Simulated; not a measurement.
CH6NSi, SMILES `C[N+][SiH3]` (charge 1, multiplicity 3).

Cartesian coordinates (Å):
```xyz
9

C      1.5243     0.1787    -0.0754
N      0.1673     0.0192     0.0358
Si    -1.6162    -0.1895     0.1831
H      1.7559     1.1134    -0.6151
H      1.9641    -0.6685    -0.6299
H      1.9866     0.2245     0.9260
H     -1.9770     0.8622     1.1491
H     -2.0739     0.0326    -1.1992
H     -1.7311    -1.5726     0.6765
```
Charge +1, spin multiplicity 3.

Frozen-core energies in 6-31g from the program at a geometry from B3LYP-D3(BJ)/def2-TZVP; the HF reference has <S^2> = 2.03 and the T1 diagnostic is 0.019.

```
level    energy (Ha)
-------  -----------
HF        -384.33211
MP2       -384.52993
CCSD      -384.57662
CCSD(T)   -384.58148
```

Q: Estimate the energies of CCSDT and CCSDT(Q), and give each level's difference from CCSDT(Q).

A: 
| level | energy (Ha) | difference from CCSDT(Q) (mHa) |
|---|---|---|
| MP2 | -384.52993 | 52.79 |
| CCSD | -384.57662 | 6.10 |
| CCSD(T) | -384.58148 | 1.24 |
| CCSDT | -384.58245 | 0.25 |
| CCSDT(Q) | -384.58272 | 0.00 |

The last digit of the total energies is uncertain: they come from two runs with HF energies of -384.33211 and -384.33212 Ha. The 0.25 mHa for CCSDT is the size of the (Q) correction itself, taken within one run.
